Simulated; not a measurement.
All-electron atom: the berkelium ion Bk+ in [Rn] 5f8.5 7s1 7p0.5 (fractional occupations, a model configuration). Calculated with a radial shooting solver on a logarithmic mesh with Libxc functionals: scalar-relativistic Kohn-Sham, PBE, spin-polarised, spherical densities, finite nucleus; open shells are filled with parallel spins first (spin-orbit coupling, left out, can overturn this in heavy ions); Fermi nuclear charge, rms radius 5.82 fm (estimated from 0.836 A^(1/3) + 0.57 fm).

Normalised radial functions P(r) = r R(r), r in bohr:

```
   r/bohr * 7s up, o 7s down (the largest magnitude, 0.611, reaches the edge; | marks zero, & curves that meet)
0.0009955                             |&
 0.001371                             |&
 0.001903                             | &
 0.002642                             | &
 0.003667                             | &
 0.005091                             | &
 0.007011                             | &
 0.009733                             |&
  0.01351                             &
  0.01876                            &|
  0.02604                          &  |
  0.03585                          &  |
  0.04977                            &|
   0.0691                             | &
  0.09592                             |   &
   0.1321                             | &
   0.1834                         &   |
   0.2545                       &     |
   0.3534                             |  &
   0.4905                             |        &
   0.6755                             |&
   0.9377                 &           |
    1.302                   o*        |
    1.807                             |       o*
    2.509                             |                        &
    3.455                             |                          &
    4.796                             |                &
    6.657                             |     &
    9.242                             |&
    12.83                             &
```

7s up: eigenvalue -10.922 eV, 6 radial nodes at r = 0.0139, 0.0580, 0.149, 0.325, 0.684, 1.57 bohr, <r> = 3.46 bohr, 90 % of the charge inside 4.99 bohr. 7s down (empty): eigenvalue -9.490 eV, 6 radial nodes at r = 0.0139, 0.0580, 0.149, 0.325, 0.683, 1.58 bohr, <r> = 3.47 bohr, 90 % of the charge inside 4.97 bohr.

Timing: the run behind this took 0.51 s of wall time on one thread (processor not recorded).
